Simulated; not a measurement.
(LiOMe)2 ring (C₂H₆Li₂O₂). Charge 0, multiplicity 1. Geometry r2SCAN-D4/def2-SVP; atoms count from 1.

```xyz
12

Li   -0.062   -0.409   -1.050
O     1.346    0.207   -0.163
C     2.699    0.415   -0.328
Li    0.062    0.410    1.050
O    -1.346   -0.207    0.163
C    -2.699   -0.415    0.328
H     2.975    1.494   -0.390
H     3.104   -0.049   -1.257
H     3.313   -0.005    0.503
H    -2.974   -1.494    0.390
H    -3.313    0.004   -0.504
H    -3.105    0.049    1.257
```

Estimate the Mulliken populations from the PBE0/def2-TZVP orbitals of the program.


```
atom  charge (e)
 Li1        0.79
  O2       -0.92
  C3       -0.12
 Li4        0.79
  O5       -0.92
  C6       -0.12
  H7        0.09
  H8        0.08
  H9        0.08
 H10        0.09
 H11        0.08
 H12        0.08
```
Mulliken values depend strongly on the basis.

And the Mayer bond orders between heavy atoms (over 0.3)?

O2–C3 1.02 (1.38 Å); O5–C6 1.02 (1.38 Å).
